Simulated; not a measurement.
(EtBe-mu-OH)2 (C4H12Be2O2). Total charge 0; singlet. Geometry PBE-D4/def2-SVP; atoms count from 1.

```tsv
atom	x (Å)	y (Å)	z (Å)
Be1	1.090	0.373	0.112
Be2	-1.056	-0.472	-0.044
C3	2.667	1.010	0.244
C4	2.885	2.044	1.365
C5	-2.636	-1.100	-0.182
C6	-2.934	-1.900	-1.464
O7	0.300	-0.587	-0.912
O8	-0.263	0.482	0.985
H9	3.383	0.163	0.377
H10	2.968	1.453	-0.736
H11	3.929	2.425	1.420
H12	2.232	2.936	1.238
H13	2.651	1.623	2.367
H14	0.531	-1.043	-1.731
H15	-2.847	-1.738	0.711
H16	-3.372	-0.266	-0.084
H17	-2.795	-1.284	-2.378
H18	-2.259	-2.778	-1.570
H19	-3.973	-2.298	-1.508
H20	-0.504	0.955	1.792
```

(1) Estimate the Mulliken populations from the PBE0/def2-TZVP orbitals of the program.

(2) And the Mayer bond orders between bonded heavy atoms (over 0.3)?

## Answers

(1) 
| atom | charge (e) |
| --- | --- |
| Be1 | 0.13 |
| Be2 | 0.13 |
| C3 | -0.23 |
| C4 | -0.39 |
| C5 | -0.23 |
| C6 | -0.39 |
| O7 | -0.36 |
| O8 | -0.36 |
| H9 | 0.09 |
| H10 | 0.09 |
| H11 | 0.12 |
| H12 | 0.11 |
| H13 | 0.11 |
| H14 | 0.32 |
| H15 | 0.09 |
| H16 | 0.09 |
| H17 | 0.11 |
| H18 | 0.11 |
| H19 | 0.12 |
| H20 | 0.32 |
Mulliken values and Mayer orders depend strongly on the basis.

(2) Be1–C3 0.89 (1.71 Å); Be1–O7 0.77 (1.61 Å); Be1–O8 0.73 (1.61 Å); Be2–C5 0.89 (1.71 Å); Be2–O7 0.73 (1.61 Å); Be2–O8 0.77 (1.61 Å); C3–C4 1.00 (1.54 Å); C5–C6 1.00 (1.54 Å).
